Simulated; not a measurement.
Reactions of BFH₆Si₂, SMILES `FB[SiH2][SiH3]`.

Isolated molecules relaxed with PBE0-D4/def2-TZVP; ΔE leaves out vibrations. CBS: MP2 limit from def2 TZ/QZ plus the TZ coupled-cluster correction, frozen cores. This one scheme is used for every species. def2 core potentials past Kr. For In outer-core shells are correlated without core-valence functions, which leaves a few kJ/mol of doubt a bond. Each species was taken in one conformer, which may not be the lowest.

(1) Order these by ΔE at CCSD(T)/CBS, lowest first. (Estimate.)
A. `FB[SiH2][SiH3]` + `B[SiH2]O` → `B[SiH2]OBF` + `[SiH3][SiH3]`
B. `FB[SiH2][SiH3]` + `[OH][In]([Cl])[O][SiH3]` → `[SiH3][O][In]([Cl])[O][SiH3]` + `FB[SiH3]`
C. `FB[SiH2][SiH3]` + `FCF` → `FC(F)[SiH2][SiH3]` + `BF`
D. `FB[SiH2][SiH3]` + `NCS` → `NCS[SiH3]` + `FB[SiH3]`
E. `FB[SiH2][SiH3]` + `O[SiH2]S` → `[SiH3][SiH2]O[SiH2]S` + `BF`
F. `FB[SiH2][SiH3]` + `BO[SiH2]B` → `B[SiH2]OBF` + `B[SiH2][SiH3]`
G. `FB[SiH2][SiH3]` + `OBO` → `OBOBF` + `[SiH3][SiH3]`

Largest T1 diagnostic: 0.015, for `[OH][In]([Cl])[O][SiH3]`.

Results:

(1) A (-177.3 kJ/mol), G (-147.5 kJ/mol), E (-117.5 kJ/mol), B (-92.4 kJ/mol), D (-46.3 kJ/mol), F (-21.2 kJ/mol), C (+11.4 kJ/mol).

Wall times of runs on species here: PBE0-D4/def2-TZVP vibrational analysis (14 runs), 2.1 s to 4.5 min each. They ran on 2 to 4 threads of various AMD EPYC, Arm Neoverse and Intel Xeon processors (where recorded). Some shared hosts; development build.
